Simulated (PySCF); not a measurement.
Bonds: Cu1-As2 2.270 Å, Cu1-N6 1.814 Å, N6-C7 1.188 Å, C7-S8 1.599 Å. As2 carries H3, H4, H5.

Geometry: PBE0-D3(BJ)/def2-SVP; GIAO absolute shieldings from PySCF 2.14.0 with density-fitted response routines, gas phase, non-relativistic, averaged over equivalent atoms.

At PBE0/pcSseg-1 (pcSseg-2 on Cu) (187 basis functions, 38 s wall time on 1 thread of an Arm Neoverse V2, shared host):
```
   atoms  σ (ppm)
     Cu1   1249.6
     As2   1766.7
H3/H4/H5    27.47
      N6    111.4
      C7     36.3
      S8    764.9
```

Task: Estimate the result of repeating the calculation with PBE/pcSseg-1 (pcSseg-2 on Cu).

Result: 
```
   atoms  σ at PBE/pcSseg-1 (pcSseg-2 on Cu)  change
     Cu1                              1078.1  -171.5
     As2                              1715.8   -50.9
H3/H4/H5                               27.19   -0.28
      N6                               106.8    -4.6
      C7                                42.0    +5.7
      S8                               744.5   -20.4
```

The largest change is at Cu1 (Cu bonded to As, N). Cost: 187 basis functions, 37 s wall time on 1 thread of an Arm Neoverse V2, shared host.

Relativistic effects, spin–orbit coupling among them, are left out; they matter for As and for the light atoms bonded to it.
